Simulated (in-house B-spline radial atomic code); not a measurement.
Radial electron density of Md+, [Rn] 5f13 7s1. Level of theory: Dirac-Kohn-Sham AM05, spherical fractional occupations, Fermi nucleus of rms radius 5.89206 fm; calculated with a B-spline radial code for spherical atoms.

Columns: r (bohr), 4πr²n(r) (electrons per bohr), bar.

```
0.000198    4.456 #
 0.00025    6.288 #
0.000316    8.773 ##
  0.0004    12.12 ###
0.000506    16.57 ####
0.000639    22.38 #####
0.000808    29.97 #######
 0.00102     39.6 #########
 0.00129    51.76 ###########
 0.00163    66.52 ###############
 0.00206    83.89 ###################
 0.00261    103.6 #######################
  0.0033    123.9 ###########################
 0.00417    142.9 ################################
 0.00527    157.9 ###################################
 0.00666    165.8 #####################################
 0.00843    164.8 ####################################
  0.0107    156.1 ###################################
  0.0135    146.3 ################################
   0.017    144.3 ################################
  0.0215    157.3 ###################################
  0.0272    181.4 ########################################
  0.0344      199 ############################################
  0.0435    192.7 ###########################################
   0.055    170.4 ######################################
  0.0695    165.2 #####################################
  0.0878      188 ##########################################
   0.111    196.2 ###########################################
    0.14    160.1 ###################################
   0.177    130.1 #############################
   0.224    144.1 ################################
   0.284    140.4 ###############################
   0.358    91.81 ####################
   0.453    57.19 #############
   0.573    53.32 ############
   0.724    45.93 ##########
   0.916    31.43 #######
    1.16    20.21 ####
    1.46    12.29 ###
    1.85    6.065 #
    2.34    2.452 #
    2.96   0.9505 
    3.74   0.4092 
    4.72     0.16 
    5.97  0.04162 
    7.55 0.005991 
    9.54 0.0004112 
    12.1 1.052e-05
```

On this grid the curve has 4 maxima, near 0.00666, 0.0344, 0.111, 0.224 bohr.

The 5f7/2 radial function P(r) = rR(r), positive near the nucleus, with its small component Q(r) (sign convention: Q ≈ (P' + κP/r)/2c):

```tsv
r (bohr)	P	Q
0.017	0.00142	-0.0001241
0.0272	0.007131	-0.0006059
0.0435	0.03141	-0.002572
0.0695	0.1135	-0.008866
0.111	0.3065	-0.02271
0.177	0.5266	-0.03786
0.284	0.3656	-0.03238
0.453	-0.391	-0.002384
0.724	-1	0.01782
1.16	-0.849	0.01338
1.85	-0.4251	0.004954
2.96	-0.1434	0.00119
4.72	-0.03068	0.0001901
7.55	-0.002824	1.414e-05
```

Cost: the calculation behind this took 2.7 s (wall time) on one thread (processor not recorded).
